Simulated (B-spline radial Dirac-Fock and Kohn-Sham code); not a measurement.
**Elastic scattering of 815 eV electrons by the Po atom**

Model: relativistic (Dirac) partial waves in the static field of the Dirac-Fock atom with Furness-McCarthy exchange, without polarisation or absorption potentials. Program: a radial atomic solver.

The run's input, task.json:

```json
{"items": [{
  "Z": 84,
  "q": 0,
  "cfg": [[1, 0, 2], [2, 0, 2], [2, 1, 6], [3, 0, 2], [3, 1, 6], [3, 2, 10], [4, 0, 2], [4, 1, 6], [4, 2, 10], [4, 3, 14], [5, 0, 2], [5, 1, 6], [5, 2, 10], [6, 0, 2], [6, 1, 4]],
  "A": 209,
  "rrms": 5.5628,
  "do": "elastic",
  "energies": [[815.0, 0]],
  "theta": [5, 10, 15, 20, 25, 30, 35, 40, 45, 50, 55, 60, 65, 70, 75, 80, 85, 90, 95, 100, 105, 110, 115, 120, 125, 130, 135, 140, 145, 150, 155, 160, 165, 170, 175]
}]}
```

Run with: `python xray2_run.py task.json out`

| θ (°) | dσ/dΩ (a₀²/sr) | Sherman function |
| --- | --- | --- |
| 5 | 93.1 | 0.000 |
| 10 | 25.1 | -0.002 |
| 15 | 7.75 | -0.006 |
| 20 | 3.15 | -0.009 |
| 25 | 1.58 | 0.000 |
| 30 | 1.02 | 0.023 |
| 35 | 0.805 | 0.046 |
| 40 | 0.660 | 0.054 |
| 45 | 0.500 | 0.047 |
| 50 | 0.323 | 0.018 |
| 55 | 0.170 | -0.061 |
| 60 | 0.0858 | -0.228 |
| 65 | 0.0858 | -0.221 |
| 70 | 0.151 | -0.062 |
| 75 | 0.236 | 0.023 |
| 80 | 0.290 | 0.071 |
| 85 | 0.280 | 0.111 |
| 90 | 0.209 | 0.160 |
| 95 | 0.109 | 0.246 |
| 100 | 0.0282 | 0.455 |
| 105 | 0.00862 | -0.571 |
| 110 | 0.0656 | -0.339 |
| 115 | 0.180 | -0.196 |
| 120 | 0.308 | -0.137 |
| 125 | 0.394 | -0.106 |
| 130 | 0.401 | -0.090 |
| 135 | 0.324 | -0.085 |
| 140 | 0.194 | -0.094 |
| 145 | 0.0713 | -0.147 |
| 150 | 0.0195 | -0.285 |
| 155 | 0.0833 | -0.039 |
| 160 | 0.269 | -0.010 |
| 165 | 0.537 | -0.005 |
| 170 | 0.818 | -0.003 |
| 175 | 1.03 | -0.002 |

The total elastic cross section is 12.7 a₀², the first transport cross section 2.98 a₀² and the second, weighted with (3/2) sin²θ, 3.13 a₀². The mean deflection is ⟨1 − cos θ⟩ = 0.234, and 9.8 % of the collisions scatter beyond 90°.

On this grid of angles the cross section has minima near 65°, 105°, 150°, from interference among the few low partial waves with large phase shifts.

Values without a named source are computed, but for edge energies of neutral atoms, which are taken from tables.
